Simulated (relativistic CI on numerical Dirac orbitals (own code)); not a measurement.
Level scheme of Fl⁷⁹⁺

These numbers are calculated, not measured: Dirac-Coulomb-Breit CI, orbitals from a KLI potential per configuration, QED by a radiative potential, unscaled Slater integrals (own radial code, finite nucleus).

Configurations in the expansion (outside the closed core [Ar] 3d10): 4s2 4p5, 4s2 4p4 4d, 4s 4p6, 4s2 4p4 4f, 4s 4p5 4d, 4s 4p5 4f, 4s2 4p3 4d 4f, 4s 4p4 4d2, 4p6 4d, 4p6 4f, 4p5 4d2, 4p4 4d3, 4p4 4d2 4f. Double excitations out of closed p, d and f shells are left out; levels of such configurations are missing from the list, as are those of other unlisted configurations, and high levels can miss mixing partners.

The lowest level is 4s2 4p5 2P°_3/2, with 100 % of that term; Hund's rules for 4s2 4p5 give 2P° with J = 3/2, in agreement.

```csv
No.,Configuration,Term,J,E (10³ cm⁻¹),%,Next component (%),Lifetime (s)
1,4s2 4p5,2P°,3/2,0.0,100,,
2,4s2 4p4 4d,2D,3/2,2412.8,33,33 4D,6.72e-11
3,4s2 4p4 4d,4D,5/2,2468.8,32,28 2F,2.22e-11
4,4s2 4p4 4d,4P,1/2,2472.2,53,25 2P,6.57e-12
5,4s2 4p4 4d,2F,7/2,2482.4,38,30 2G,7.06e-03
6,4s2 4p4 4d,2D,3/2,2623.6,67,18 4F,4.12e-11
7,4s2 4p4 4d,2F,7/2,3888.9,49,41 4D,3.14e-08
8,4s2 4p4 4d,4F,9/2,3903.5,67,33 2G,3.24e-08
9,4s2 4p4 4d,2P,1/2,3977.6,63,21 2S,8.34e-13
10,4s2 4p4 4d,2D,5/2,4101.9,56,21 4P,5.97e-11
11,4s2 4p4 4d,2P,3/2,4193.0,45,33 2D,2.42e-13
12,4s2 4p4 4d,2D,5/2,4247.3,64,18 4D,1.74e-13
13,4s2 4p4 4f,2F°,5/2,6764.6,44,39 4F°,5.03e-13
14,4s2 4p4 4f,4D°,3/2,6795.0,40,36 2D°,4.98e-13
15,4s2 4p4 4f,4D°,1/2,6818.2,66,33 2P°,5.11e-13
16,4s2 4p4 4f,2G°,7/2,6818.5,31,31 4F°,4.80e-13
17,4s2 4p4 4f,2G°,9/2,6825.8,39,31 2H°,4.58e-13
18,4s2 4p4 4f,2F°,5/2,6976.3,62,18 4G°,4.67e-13
19,4s2 4p4 4f,2G°,9/2,7261.2,49,40 4F°,9.48e-13
20,4s2 4p4 4f,4G°,11/2,7271.8,67,33 2H°,9.14e-13
21,4s2 4p4 4f,2D°,3/2,7325.0,52,30 2P°,1.07e-12
22,4s2 4p4 4f,2F°,7/2,7352.8,62,19 4F°,1.12e-12
23,4s2 4p4 4f,2D°,5/2,7390.0,48,29 2F°,1.12e-12
24,4s2 4p4 4f,2F°,7/2,7462.6,61,18 4D°,9.52e-13
25,4s2 4p5,2P°,1/2,8416.4,100,,1.25e-11
26,4s2 4p3 4d 4f,2H,9/2,9155.3,28,28 4I,
27,4s2 4p3 4d 4f,4H,7/2,9181.8,34,24 2G,
28,4s2 4p3 4d 4f,4G,5/2,9253.6,51,21 2F,
29,4s2 4p3 4d 4f,4D,1/2,9258.6,43,33 2P,
30,4s2 4p3 4d 4f,2D,3/2,9265.3,25,23 4F,
31,4s2 4p3 4d 4f,2I,11/2,9266.7,28,17 4K,
32,4s2 4p3 4d 4f,2F,5/2,9268.2,24,18 4F,
33,4s2 4p3 4d 4f,2G,7/2,9304.0,25,21 2F,
34,4s2 4p3 4d 4f,4G,5/2,9370.3,30,25 2F,
35,4s2 4p3 4d 4f,2G,7/2,9379.4,25,23 4G,
36,4s2 4p3 4d 4f,4F,3/2,9396.3,42,25 2D,
37,4s2 4p3 4d 4f,2H,9/2,9415.1,26,20 2G,
38,4s2 4p3 4d 4f,2D,3/2,9473.5,24,18 4F,
39,4s2 4p3 4d 4f,2D,5/2,9503.4,23,19 2F,
40,4s2 4p3 4d 4f,4P,1/2,9520.0,32,26 2P,
41,4s2 4p3 4d 4f,2H,11/2,9752.8,25,23 4G,
42,4s2 4p3 4d 4f,2G,9/2,9772.9,22,20 4G,
43,4s2 4p3 4d 4f,2G,7/2,9775.8,22,21 2F,
44,4s2 4p3 4d 4f,2D,5/2,9818.1,20,20 2F,
45,4s2 4p3 4d 4f,2P,3/2,9819.4,23,22 4D,
46,4s2 4p3 4d 4f,2G,9/2,9826.0,26,21 4G,
47,4s2 4p3 4d 4f,2F,7/2,9853.0,24,20 4F,
48,4s2 4p3 4d 4f,2I,13/2,9856.3,25,24 4I,
49,4s2 4p3 4d 4f,2H,9/2,9856.5,20,20 4H,
50,4s2 4p3 4d 4f,2D,5/2,9865.9,21,20 4D,
51,4s2 4p3 4d 4f,2H,11/2,9869.0,28,23 4H,
52,4s2 4p3 4d 4f,4D,7/2,9872.9,32,17 2F,
53,4s2 4p3 4d 4f,2F,5/2,9938.7,25,22 2D,
54,4s2 4p3 4d 4f,2G,7/2,9971.7,29,21 4G,
55,4s2 4p3 4d 4f,2D,3/2,9981.0,29,20 2P,
56,4s2 4p3 4d 4f,2P,1/2,10019.3,32,25 4P,
57,4s 4p6,2S,1/2,10267.3,89,5 4s2 4p4 4d 2S,3.15e-14
58,4s2 4p3 4d 4f,4G,9/2,10723.2,25,21 2G,
59,4s2 4p3 4d 4f,4H,11/2,10742.8,24,24 2H,
60,4s2 4p4 4d,4D,1/2,10751.6,80,15 2P,9.65e-13
61,4s2 4p3 4d 4f,4F,7/2,10762.5,24,16 2F,
62,4s2 4p3 4d 4f,4D,5/2,10814.6,23,17 4F,
63,4s2 4p4 4d,4F,3/2,10827.5,37,30 4D,9.79e-12
64,4s2 4p3 4d 4f,4D,1/2,10845.3,54,33 2P,
65,4s2 4p3 4d 4f,4F,3/2,10861.9,28,26 2D,
66,4s2 4p3 4d 4f,2I,13/2,10865.1,30,26 4H,
67,4s2 4p4 4d,4F,5/2,10867.5,45,34 2F,9.08e-13
68,4s2 4p3 4d 4f,4P,3/2,10874.7,28,16 4D,
69,4s2 4p4 4d,2G,7/2,10878.9,46,19 2F,2.46e-12
70,4s2 4p3 4d 4f,2F,5/2,10883.0,21,21 4F,
```

Energies count from the lowest computed level; ° marks odd parity; lifetimes are radiative, by E1, M1, E2, M2, E3 decay to levels of this space only; some are left blank where a channel outside the calculation adds to the decay or the decay crosses a small, uncertain gap.

The mean weight of the leading LS term, summed over parents, in these 70 levels is 40 %, and that of the leading jj configuration (from the same eigenvectors) 98 %, so jj coupling describes them better and the LS labels are nominal.

At this charge energies of transitions that change n are usually good to better than 1 %, and those within a shell (Δn = 0) to a few per cent.

LS names give the leading component of a level, which can be under half, so a name can repeat, a term be missing and a line seem to break the LS rules.

Run time: the calculation behind this took 2.4 s on one thread of Arm Neoverse N1. The host was shared, so the time is rough.
